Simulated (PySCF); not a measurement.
Bonds (- single, = double, # triple, : aromatic): C1-C2, C2-O3, O3-C4, C4=C5, C5-O6, O6-C7, C7=C8, C8-C9, C9-C4. C1 carries H10, H11, H12; C2 carries H13, H14; C5 carries H15; C7 carries H16; C8 carries H17; C9 carries H18, H19.

[PySCF 2.14: GFN2-xTB structure; shieldings: GIAO PBE0/pcSseg-1; a single conformation; rapidly exchanging positions averaged; in vacuum; non-relativistic Hamiltonian]

δ = σ(ref) − σ, references computed at the same level: ¹³C (σref 186.93) and ¹H (σref 31.72) against TMS; H2O for ¹⁷O (σref 336.08).

| atoms | nucleus | count | δ (ppm) |
| --- | --- | --- | --- |
| C1 | ¹³C | 1 | ? |
| C9 | ¹³C | 1 | 29.2 |
| H18/H19 | ¹H | 2 | 3.10 |
| H10/H11/H12 | ¹H | 3 | 1.40 |
| C7 | ¹³C | 1 | ? |
| C2 | ¹³C | 1 | 64.5 |
| C4 | ¹³C | 1 | ? |
| H17 | ¹H | 1 | 4.81 |
| H15 | ¹H | 1 | ? |
| O3 | ¹⁷O | 1 | 117.4 |
| C8 | ¹³C | 1 | 103.6 |
| O6 | ¹⁷O | 1 | 141.3 |
| H13/H14 | ¹H | 2 | ? |
| C5 | ¹³C | 1 | 124.6 |
| H16 | ¹H | 1 | 6.41 |

Question: Estimate the values marked ?.

Answer: 
- C4: 147.3 ppm, alkene carbon bearing oxygen; an sp2 carbon further deshielded by the attached heteroatom
- C7: 147.3 ppm, alkene carbon bearing oxygen; an sp2 carbon further deshielded by the attached heteroatom
- C1: 17.4 ppm, methyl carbon; aliphatic region, no heteroatom directly attached
- H15: 6.04 ppm, hydrogen on an alkene carbon bearing oxygen; attached to an sp2 carbon and in the plane of the double bond
- H13/H14: 3.63 ppm, hydrogen on an sp3 CH2 bonded to O; its carbon carries O, hence the downfield position

Shifts are as computed. Against solution values, carbons near 30 ppm lie about +3 ppm off and those near 130 ppm about +5 ppm. Of 1211 compounds with measured shifts, 218 miss one by over three times the rms of a fit or turn the order of signals round; such compounds aren't used in these exercises. Experimental scales use liquid or dissolved standards, which lie at an offset from isolated H2O (liquid H2O: subtract about 36 ppm).

Run time: the PBE0/pcSseg-1 NMR shielding run behind this (19 atoms in its input) needed 39 s of wall time on one thread of Arm Neoverse V2, with a peak memory of 0.9 GiB. The host was shared, so the time is rough.
